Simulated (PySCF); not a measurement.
PySCF input file for B₂Cl₃, SMILES ClB([B]Cl)Cl (connectivity only; charge and spin as stated), charge +1, multiplicity 1, r2SCAN/def2-TZVP. Geometry: PBE-D3(BJ)/def2-SVP. The spin state was assumed, not searched. The isomer is the one that the SMILES or the coordinates give; other isomers of the formula were not compared. One conformer was computed; it need not be the lowest.

```python
import numpy as np
from pyscf import gto, scf, dft, lo
from pyscf.data import radii
from pyscf.prop.polarizability import rks as pol

mol = gto.M(
    atom='''
    Cl   -0.00000000    0.00000000   -2.67706301
    B     0.00000000    0.00000000   -1.04917993
    B     0.00000000   -0.00000001    0.64392494
    Cl   -0.00000000   -1.54800821    1.39812782
    Cl   -0.00000000    1.54800821    1.39812783
    ''',
    basis='def2-TZVP',
    charge=1,
    spin=0,
    symmetry=True,
    max_memory=1600,
    verbose=4,
)
mf = dft.RKS(mol, xc='r2scan').density_fit(auxbasis='def2-universal-jkfit')
mf.grids.level = 4
mf.conv_tol = 1e-10
mf.max_cycle = 100
mf.kernel()
mf.analyze()

# [left out here: the lines that compute and print the populations, bond orders and multipoles]
```

Program output:

```
[...]
MO #82 (A1 #36), energy= 0.797108851001983 occ= 0
MO #83 (B2 #23), energy= 0.827229503105173 occ= 0
MO #84 (A1 #37), energy= 0.878276357532144 occ= 0
MO #85 (B1 #17), energy= 0.893093431988547 occ= 0
MO #86 (B2 #24), energy= 0.957256763732417 occ= 0
MO #87 (A1 #38), energy= 0.984384014503092 occ= 0
MO #88 (A1 #39), energy= 1.10710488999346 occ= 0
MO #89 (B2 #25), energy= 1.12596176945654 occ= 0
MO #90 (A1 #40), energy= 1.31077439217084 occ= 0
MO #91 (B1 #18), energy= 1.33395305316736 occ= 0
MO #92 (A2 #9), energy= 1.38576130767199 occ= 0
MO #93 (B2 #26), energy= 1.38606131243426 occ= 0
MO #94 (B1 #19), energy= 1.45019857517242 occ= 0
MO #95 (B2 #27), energy= 1.45078337559767 occ= 0
MO #96 (A2 #10), energy= 1.45353405900649 occ= 0
MO #97 (A2 #11), energy= 1.47592300698219 occ= 0
MO #98 (A1 #41), energy= 1.47712774901245 occ= 0
MO #99 (B1 #20), energy= 1.47734390855861 occ= 0
MO #100 (B2 #28), energy= 1.4973065903701 occ= 0
MO #101 (A1 #42), energy= 1.52274592699274 occ= 0
MO #102 (A1 #43), energy= 1.54274914194933 occ= 0
MO #103 (A2 #12), energy= 1.54285027826111 occ= 0
MO #104 (A1 #44), energy= 1.56221203492094 occ= 0
MO #105 (B1 #21), energy= 1.56823271115813 occ= 0
MO #106 (B2 #29), energy= 1.59194349873022 occ= 0
MO #107 (A2 #13), energy= 1.6035308468933 occ= 0
MO #108 (A1 #45), energy= 1.6041955841323 occ= 0
MO #109 (B2 #30), energy= 1.64999332553813 occ= 0
MO #110 (B1 #22), energy= 1.65673293434468 occ= 0
MO #111 (A1 #46), energy= 1.66224251148284 occ= 0
MO #112 (A1 #47), energy= 1.67916301971599 occ= 0
MO #113 (B2 #31), energy= 1.67979624071336 occ= 0
MO #114 (A2 #14), energy= 1.71185224875116 occ= 0
MO #115 (A1 #48), energy= 1.7337891461602 occ= 0
MO #116 (B1 #23), energy= 1.74749016630993 occ= 0
MO #117 (B2 #32), energy= 1.77585914816992 occ= 0
MO #118 (A2 #15), energy= 1.80651171577301 occ= 0
MO #119 (B1 #24), energy= 1.80884632987422 occ= 0
MO #120 (B2 #33), energy= 1.85068369685289 occ= 0
MO #121 (B1 #25), energy= 1.85292318725895 occ= 0
MO #122 (B1 #26), energy= 1.86016580810438 occ= 0
MO #123 (A1 #49), energy= 1.86719159434898 occ= 0
MO #124 (B2 #34), energy= 1.88074441814263 occ= 0
MO #125 (A2 #16), energy= 1.90229024748089 occ= 0
MO #126 (B2 #35), energy= 1.94314968905664 occ= 0
MO #127 (A1 #50), energy= 1.94461858732158 occ= 0
MO #128 (B1 #27), energy= 1.94517746653465 occ= 0
MO #129 (B2 #36), energy= 1.99597268341432 occ= 0
MO #130 (A1 #51), energy= 2.05235568541559 occ= 0
MO #131 (A2 #17), energy= 2.07133678455229 occ= 0
MO #132 (A2 #18), energy= 2.09697386620459 occ= 0
MO #133 (B1 #28), energy= 2.09854461009416 occ= 0
MO #134 (B2 #37), energy= 2.10211085404821 occ= 0
MO #135 (A1 #52), energy= 2.11167966497129 occ= 0
MO #136 (B1 #29), energy= 2.13403441445902 occ= 0
MO #137 (A1 #53), energy= 2.14909598895587 occ= 0
MO #138 (B2 #38), energy= 2.24448736315251 occ= 0
MO #139 (A1 #54), energy= 2.24934591324276 occ= 0
MO #140 (B1 #30), energy= 2.25690756863727 occ= 0
MO #141 (B2 #39), energy= 2.39764088892144 occ= 0
MO #142 (A1 #55), energy= 2.40190831423419 occ= 0
MO #143 (A1 #56), energy= 2.41972541207821 occ= 0
MO #144 (A2 #19), energy= 2.43517072490639 occ= 0
MO #145 (B2 #40), energy= 2.52037800763119 occ= 0
MO #146 (B1 #31), energy= 2.60339652149337 occ= 0
MO #147 (A1 #57), energy= 2.61388429481196 occ= 0
MO #148 (A1 #58), energy= 2.63739236259371 occ= 0
MO #149 (B2 #41), energy= 2.70161086139499 occ= 0
MO #150 (A1 #59), energy= 2.8295587640564 occ= 0
MO #151 (B1 #32), energy= 2.86621690184348 occ= 0
MO #152 (A2 #20), energy= 2.86820760707975 occ= 0
MO #153 (A1 #60), energy= 2.90315732679657 occ= 0
MO #154 (B2 #42), energy= 2.95791393540719 occ= 0
MO #155 (B1 #33), energy= 3.10229870214161 occ= 0
MO #156 (B2 #43), energy= 3.23320581491791 occ= 0
MO #157 (A1 #61), energy= 3.24110544649452 occ= 0
MO #158 (A1 #62), energy= 3.36368517236179 occ= 0
MO #159 (B2 #44), energy= 3.45014487049509 occ= 0
MO #160 (B2 #45), energy= 10.5521743604271 occ= 0
MO #161 (B1 #34), energy= 10.5545025514951 occ= 0
MO #162 (A2 #21), energy= 10.5787079389266 occ= 0
MO #163 (B1 #35), energy= 10.6178190704195 occ= 0
MO #164 (A1 #63), energy= 10.7094989697293 occ= 0
MO #165 (B2 #46), energy= 10.7264791787201 occ= 0
MO #166 (A1 #64), energy= 11.0772041030015 occ= 0
MO #167 (B2 #47), energy= 11.1305146870118 occ= 0
MO #168 (A1 #65), energy= 11.212054586129 occ= 0
MO #169 (A1 #66), energy= 14.1362083856109 occ= 0
MO #170 (A1 #67), energy= 14.2771409988945 occ= 0
MO #171 (B2 #48), energy= 25.032126020732 occ= 0
MO #172 (A1 #68), energy= 25.0508412437948 occ= 0
MO #173 (A1 #69), energy= 25.2591067119524 occ= 0
 ** Mulliken pop on meta-lowdin orthogonal AOs  **
 ** Mulliken pop  **
pop of  0 Cl 1s           1.99999
pop of  0 Cl 2s           1.99978
pop of  0 Cl 3s           1.75723
pop of  0 Cl 4s           0.00488
pop of  0 Cl 5s           0.00016
pop of  0 Cl 2px          1.99994
pop of  0 Cl 2py          1.99994
pop of  0 Cl 2pz          1.99993
pop of  0 Cl 3px          1.67989
pop of  0 Cl 3py          1.70245
pop of  0 Cl 3pz          1.41634
pop of  0 Cl 4px          0.00770
pop of  0 Cl 4py          0.00768
pop of  0 Cl 4pz          0.01139
pop of  0 Cl 5px          0.00007
pop of  0 Cl 5py          0.00007
pop of  0 Cl 5pz          0.00026
pop of  0 Cl 6px          0.00032
pop of  0 Cl 6py          0.00032
pop of  0 Cl 6pz          0.00026
pop of  0 Cl 3dxy         0.00000
pop of  0 Cl 3dyz         0.00587
pop of  0 Cl 3dz^2        0.01571
pop of  0 Cl 3dxz         0.00595
pop of  0 Cl 3dx2-y2      0.00001
pop of  0 Cl 4dxy         0.00000
pop of  0 Cl 4dyz         0.00007
pop of  0 Cl 4dz^2        0.00017
pop of  0 Cl 4dxz         0.00005
pop of  0 Cl 4dx2-y2      0.00000
pop of  0 Cl 4f-3         0.00000
pop of  0 Cl 4f-2         0.00000
pop of  0 Cl 4f-1         0.00043
pop of  0 Cl 4f+0         0.00109
pop of  0 Cl 4f+1         0.00041
pop of  0 Cl 4f+2         0.00000
pop of  0 Cl 4f+3         0.00000
pop of  1 B 1s            1.99977
pop of  1 B 2s            0.98337
pop of  1 B 3s            0.01162
pop of  1 B 4s            0.00022
pop of  1 B 5s            0.00060
pop of  1 B 2px           0.33658
pop of  1 B 2py           0.35162
pop of  1 B 2pz           0.92670
pop of  1 B 3px           0.00491
pop of  1 B 3py           0.00749
pop of  1 B 3pz           0.01330
pop of  1 B 4px           0.00067
pop of  1 B 4py           0.00074
pop of  1 B 4pz           0.00081
pop of  1 B 3dxy          0.00025
pop of  1 B 3dyz          0.00296
pop of  1 B 3dz^2         0.00439
pop of  1 B 3dxz          0.00223
pop of  1 B 3dx2-y2       0.00024
pop of  1 B 4dxy          0.00005
pop of  1 B 4dyz          0.00105
pop of  1 B 4dz^2         0.00075
pop of  1 B 4dxz          0.00049
pop of  1 B 4dx2-y2       0.00004
pop of  1 B 4f-3          0.00000
pop of  1 B 4f-2          0.00008
pop of  1 B 4f-1          0.00189
pop of  1 B 4f+0          0.00485
pop of  1 B 4f+1          0.00164
pop of  1 B 4f+2          0.00006
pop of  1 B 4f+3          0.00000
pop of  2 B 1s            1.99972
pop of  2 B 2s            0.79371
pop of  2 B 3s            0.00944
pop of  2 B 4s            0.00050
pop of  2 B 5s            0.00077
pop of  2 B 2px           0.50131
pop of  2 B 2py           0.77338
pop of  2 B 2pz           0.86129
pop of  2 B 3px           0.00340
pop of  2 B 3py           0.01273
pop of  2 B 3pz           0.00992
pop of  2 B 4px           0.00113
pop of  2 B 4py           0.00033
pop of  2 B 4pz           0.00302
pop of  2 B 3dxy          0.00485
pop of  2 B 3dyz          0.00296
pop of  2 B 3dz^2         0.00318
pop of  2 B 3dxz          0.00034
pop of  2 B 3dx2-y2       0.00377
pop of  2 B 4dxy          0.00007
pop of  2 B 4dyz          0.00091
pop of  2 B 4dz^2         0.00041
pop of  2 B 4dxz          0.00017
pop of  2 B 4dx2-y2       0.00034
pop of  2 B 4f-3          0.00193
pop of  2 B 4f-2          0.00006
pop of  2 B 4f-1          0.00034
pop of  2 B 4f+0          0.00130
pop of  2 B 4f+1          0.00016
pop of  2 B 4f+2          0.00202
pop of  2 B 4f+3          0.00153
pop of  3 Cl 1s           1.99999
pop of  3 Cl 2s           1.99978
pop of  3 Cl 3s           1.80317
pop of  3 Cl 4s           0.00347
pop of  3 Cl 5s           0.00017
pop of  3 Cl 2px          1.99993
pop of  3 Cl 2py          1.99993
pop of  3 Cl 2pz          1.99994
pop of  3 Cl 3px          1.71404
pop of  3 Cl 3py          1.51469
pop of  3 Cl 3pz          1.78913
pop of  3 Cl 4px          0.00343
pop of  3 Cl 4py          0.00737
pop of  3 Cl 4pz          0.00494
pop of  3 Cl 5px          0.00010
pop of  3 Cl 5py          0.00020
pop of  3 Cl 5pz          0.00015
pop of  3 Cl 6px          0.00015
pop of  3 Cl 6py          0.00021
pop of  3 Cl 6pz          0.00020
pop of  3 Cl 3dxy         0.00343
pop of  3 Cl 3dyz         0.00678
pop of  3 Cl 3dz^2        0.00250
pop of  3 Cl 3dxz         0.00132
pop of  3 Cl 3dx2-y2      0.00643
pop of  3 Cl 4dxy         0.00011
pop of  3 Cl 4dyz         0.00024
pop of  3 Cl 4dz^2        0.00029
pop of  3 Cl 4dxz         0.00008
pop of  3 Cl 4dx2-y2      0.00016
pop of  3 Cl 4f-3         0.00025
pop of  3 Cl 4f-2         0.00015
pop of  3 Cl 4f-1         0.00020
pop of  3 Cl 4f+0         0.00018
pop of  3 Cl 4f+1         0.00000
pop of  3 Cl 4f+2         0.00037
pop of  3 Cl 4f+3         0.00015
pop of  4 Cl 1s           1.99999
pop of  4 Cl 2s           1.99978
pop of  4 Cl 3s           1.80317
pop of  4 Cl 4s           0.00347
pop of  4 Cl 5s           0.00017
pop of  4 Cl 2px          1.99993
pop of  4 Cl 2py          1.99993
pop of  4 Cl 2pz          1.99994
pop of  4 Cl 3px          1.71404
pop of  4 Cl 3py          1.51469
pop of  4 Cl 3pz          1.78913
pop of  4 Cl 4px          0.00343
pop of  4 Cl 4py          0.00737
pop of  4 Cl 4pz          0.00494
pop of  4 Cl 5px          0.00010
pop of  4 Cl 5py          0.00020
pop of  4 Cl 5pz          0.00015
pop of  4 Cl 6px          0.00015
pop of  4 Cl 6py          0.00021
pop of  4 Cl 6pz          0.00020
pop of  4 Cl 3dxy         0.00343
pop of  4 Cl 3dyz         0.00678
pop of  4 Cl 3dz^2        0.00250
pop of  4 Cl 3dxz         0.00132
pop of  4 Cl 3dx2-y2      0.00643
pop of  4 Cl 4dxy         0.00011
pop of  4 Cl 4dyz         0.00024
pop of  4 Cl 4dz^2        0.00029
pop of  4 Cl 4dxz         0.00008
pop of  4 Cl 4dx2-y2      0.00016
pop of  4 Cl 4f-3         0.00025
pop of  4 Cl 4f-2         0.00015
pop of  4 Cl 4f-1         0.00020
pop of  4 Cl 4f+0         0.00018
pop of  4 Cl 4f+1         0.00000
pop of  4 Cl 4f+2         0.00037
pop of  4 Cl 4f+3         0.00015
 [note: PySCF takes these on meta-Lowdin orbitals]
 ** Mulliken atomic charges  **
charge of    0Cl =      0.38165
charge of    1B =      0.34061
charge of    2B =      0.00501
charge of    3Cl =      0.13636
charge of    4Cl =      0.13636

WARN: System has nonzero charge 1; the dipole moment is origin-dependent.
Location of origin: [0. 0. 0.]

Dipole moment(X, Y, Z, Debye):  0.00000,  0.00000, -4.19799
Mulliken charges [0.3481 0.1211 0.3398 0.0955 0.0955] spin [0. 0. 0. 0. 0.]
lowdin charges [ 1.0448 -0.3555 -1.3149  0.8128  0.8128] spin [0. 0. 0. 0. 0.]
meta_lowdin charges [0.3816 0.3406 0.005  0.1364 0.1364] spin [0. 0. 0. 0. 0.]
IAO charges [ 0.3691  0.3595 -0.0024  0.1369  0.1369] spin [0. 0. 0. 0. 0.]
bond order Cl1-B2: Mayer 1.858, Wiberg (Lowdin) 2.730
bond order Cl1-B3: Mayer 0.011, Wiberg (Lowdin) 0.122
bond order B2-B3: Mayer 0.891, Wiberg (Lowdin) 1.194
bond order B2-Cl4: Mayer 0.117, Wiberg (Lowdin) 0.264
bond order B3-Cl4: Mayer 1.420, Wiberg (Lowdin) 2.269
bond order B2-Cl5: Mayer 0.117, Wiberg (Lowdin) 0.264
bond order B3-Cl5: Mayer 1.420, Wiberg (Lowdin) 2.269
bond order Cl4-Cl5: Mayer 0.085, Wiberg (Lowdin) 0.138
dipole / D [ 0.     0.    -4.198] traceless quadrupole (Buckingham) / D A [[-11.004    0.       0.    ]
 [  0.      -5.5734   0.    ]
 [  0.       0.      16.5774]]
ESP charges [0.4107 0.2208 0.0745 0.147  0.147 ]
Isotropic polarizability 62.6368993435
Polarizability anisotropy 39.2535161962
```

Self-consistency was reached.
